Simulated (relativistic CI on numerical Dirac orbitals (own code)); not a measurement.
# Lv⁵²⁺: computed level list

These numbers are calculated, not measured: Dirac-Coulomb-Breit CI, orbitals from a KLI potential per configuration, a model potential for QED, unscaled Slater integrals (own radial code, finite nucleus).

Configuration list (outside the closed core [Kr] 4d10): 4f¹⁴5s²5p², 4f¹⁴5s²5p5d, 4f¹⁴5s5p³, 4f¹⁴5s²5d², 4f¹⁴5p⁴, 4f¹⁴5s²5p5f, 4f¹⁴5s5p²5d, 4f¹⁴5s²5p5g, 4f¹⁴5s²5f², 4f¹⁴5s5p²5f, 4f¹⁴5p²5d², 4f¹²5s²5p⁴, 4f¹⁴5s²5d5f, 4f¹⁴5s5p²5g, 4f¹⁴5s²5p6s, 4f¹⁴5s²5g², 4f¹³5s²5p³, 4f¹⁴5s5p5d², 4f¹⁴5p³5d, 4f¹⁴5s²5d6s, 4f¹³5s5p⁴, 4f¹⁴5p²5f², 4f¹⁴5s²5d5g, 4f¹⁴5s²5p6p, 4f¹⁴5s5p5d5f, 4f¹⁴5p³5f, 4f¹⁴5s²5f6s, 4f¹⁴5p²5g², 4f¹⁴5s²5f5g, 4f¹⁴5s5p5d6s, 4f¹³5s²5p5d², 4f¹⁴5s²5p6d, 4f¹⁴5p³6s, 4f¹⁴5s5p²6s, 4f¹³5s5p³5d, 4f¹³5s²5p²5d. Levels of other configurations are missing.

The lowest level is 4f¹⁴5s²5p² ³P0, with 67 % of that term; Hund's rules for 4f¹⁴5s²5p² give ³P with J = 0, in agreement.

```csv
No.,Configuration,Term,J,E (eV),%,Next component (%),jj configuration (%)
1,4f¹⁴5s²5p²,³P,0,0.000,67,32 ¹S,5p1/2^2 (100)
2,4f¹⁴5s²5p²,³P,1,341.933,100,,5p1/2 5p3/2 (100)
3,4f¹⁴5s²5p²,¹D,2,345.551,66,34 ³P,5p1/2 5p3/2 (100)
4,5s5p³(2P°),³P°,2,463.687,49,24 ⁵S°,5s 5p3/2 (99)
5,5s5p³(2P°),¹P°,1,477.095,30,29 ³D°,5s 5p3/2 (97)
6,4f¹⁴5s²5p5d,³F°,2,525.401,75,20 ¹D°,5p1/2 5d3/2 (100)
7,4f¹⁴5s²5p5d,³D°,1,541.287,50,31 ¹P°,5p1/2 5d3/2 (97)
8,4f¹⁴5s²5p5d,³P°,2,590.530,47,34 ³D°,5p1/2 5d5/2 (99)
9,4f¹⁴5s²5p5d,³F°,3,591.237,48,30 ¹F°,5p1/2 5d5/2 (100)
10,5s5p²(1S)<2S>5d,³D,1,648.105,47,35 ⁵F,5s 5p1/2^2 5d3/2 (100)
11,5s5p²(1S)<2S>5d,³D,2,651.736,30,16 ³F,5s 5p1/2^2 5d3/2 (99)
12,4f¹⁴5s²5p²,³P,2,690.589,65,34 ¹D,5p3/2^2 (99)
13,4f¹⁴5s²5p²,¹S,0,699.322,67,32 ³P,5p3/2^2 (99)
14,5s5p²(1S)<2S>5d,³D,3,710.999,38,17 ⁵D,5s 5p1/2^2 5d5/2 (99)
15,5s5p²(1S)<2S>5d,³D,2,717.659,26,26 ³F,5s 5p1/2^2 5d5/2 (99)
16,5s5p³(2D°),³D°,2,799.615,50,47 ⁵S°,5s 5p1/2 5p3/2^2 (99)
17,5s5p³(2D°),³D°,3,808.977,98,1 4f¹⁴5s²5p5d ³D°,5s 5p1/2 5p3/2^2 (98)
18,4f¹⁴5s²5p5f,³G,3,811.508,73,19 ¹F,5p1/2 5f5/2 (99)
19,5s5p³(2P°),³P°,0,813.615,97,2 4f¹⁴5s²5p5d ³P°,5s 5p1/2 5p3/2^2 (97)
20,4f¹⁴5s²5p5f,³F,2,817.790,45,32 ¹D,5p1/2 5f5/2 (99)
21,5s5p³(4S°),³S°,1,822.070,31,28 ³D°,5s 5p1/2 5p3/2^2 (98)
22,5s5p³(2D°),¹D°,2,822.393,74,15 ³D°,5s 5p1/2 5p3/2^2 (96)
23,5s5p³(2P°),³P°,1,823.471,38,23 ³S°,5s 5p1/2 5p3/2^2 (99)
24,4f¹⁴5s²5p5f,³D,3,831.682,53,30 ³F,5p1/2 5f7/2 (99)
25,4f¹⁴5s²5p5f,³G,4,831.868,42,32 ¹G,5p1/2 5f7/2 (99)
26,4f¹³5p³(2P°),³G,5,856.968,53,23 ⁵F,4f7/2^7 5p3/2 (100)
27,4f¹³5p³(2P°),³D,2,857.878,30,29 ¹D,4f7/2^7 5p3/2 (100)
28,4f¹³5p³(4S°),³F,3,859.564,34,30 ³D,4f7/2^7 5p3/2 (100)
29,4f¹³5p³(2P°),³F,4,861.628,50,19 ¹G,4f7/2^7 5p3/2 (100)
30,4f¹⁴5s²5p5d,³D°,2,880.641,50,22 ¹D°,5p3/2 5d3/2 (95)
```

Energies count from the lowest computed level; ° marks odd parity. Percentages are summed over parent terms; the parents shown are those of the largest component, closed shells are left out there, and <> holds an intermediate term. Filled j subshells are mostly left out of the jj labels.

The mean weight of the leading LS term, summed over parents, in these 30 levels is 54 %, and that of the leading jj configuration (from the same eigenvectors) 99 %, so jj coupling describes them better and the LS labels are nominal.

At this charge energies of transitions that change n are usually good to better than 1 %, and those within a shell (Δn = 0) to a few per cent.

LS names give the leading component of a level, which can be under half, so a name can repeat, a term be missing and a line seem to break the LS rules.

Timing: the calculation behind this took 5.7 s (wall time) on one thread (processor not recorded).
